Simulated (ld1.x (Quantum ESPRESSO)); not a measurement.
**Plane-wave convergence, PAW potential for nitrogen**

| Quantity | Value |
| --- | --- |
| Element | nitrogen (N) |
| Generator | ld1.x (Quantum ESPRESSO) 7.5 |
| Type | PAW |
| Functional | PBEsol |
| Relativity | scalar-relativistic |
| Frozen core | [He] |
| Valence charge | 5 |
| Reference configuration | 2s2 2p3 |
| Partial waves | 2s (bound): rcut 0.85, rcutus 1.20 bohr; 2s channel at 0.6 Ry: rcut 0.85, rcutus 1.20 bohr; 2p (bound): rcut 1.45, rcutus 1.65 bohr; 2p channel at 0.1 Ry: rcut 1.45, rcutus 1.65 bohr |
| Local potential | all-electron potential smoothed inside 0.90 bohr (lloc = -2) |
| Core correction | a·sin(br)/r model core inside 1.00 bohr |
| Augmentation charge | BESSEL, radius 0.80 bohr |

The pseudo-atom Hamiltonian at the reference potential is diagonalised in spherical Bessel functions j_l(qr) that vanish at 20 bohr, with q² up to the cutoff. All-electron valence levels (Ry): 2s -1.3565, 2p -0.5171.

Question: How do the lowest levels (Ry) of each channel move with the cutoff, and are there ghosts?

Answer:

```tsv
cutoff (Ry)	s #1	p #1	p #2	d #1	d #2	f #1	Σ f·Δε (mRy)
8	-1.3244	-0.2199	0.0432	0.0771	0.1818	0.1195	955.8
10	-1.3414	-0.3045	0.0409	0.0771	0.1818	0.1195	668.1
12	-1.3495	-0.3831	0.0393	0.0771	0.1818	0.1195	416.0
15	-1.3532	-0.4662	0.0379	0.0771	0.1818	0.1195	159.4
18	-1.3552	-0.4953	0.0375	0.0771	0.1818	0.1195	68.0
21	-1.3557	-0.5094	0.0373	0.0771	0.1818	0.1195	24.9
30	-1.3562	-0.5169	0.0371	0.0771	0.1818	0.1195	1.3
35	-1.3563	-0.5169	0.0371	0.0771	0.1818	0.1195	1.0
40	-1.3564	-0.5170	0.0371	0.0771	0.1818	0.1195	0.7
45	-1.3564	-0.5171	0.0371	0.0771	0.1818	0.1195	0.4
50	-1.3564	-0.5171	0.0371	0.0771	0.1818	0.1195	0.2
400	-1.3565	-0.5171	0.0371	0.0771	0.1818	0.1195	0.0
```

Result: no extra level below or beside the all-electron valence levels (s, p, d, f tested); 10 mRy is reached at 25 Ry and 1 mRy at 40 Ry.

Test run stopped at test 3 of 7 (negative rho).

The calculation behind this needed 2.5 s on one thread (processor not recorded).
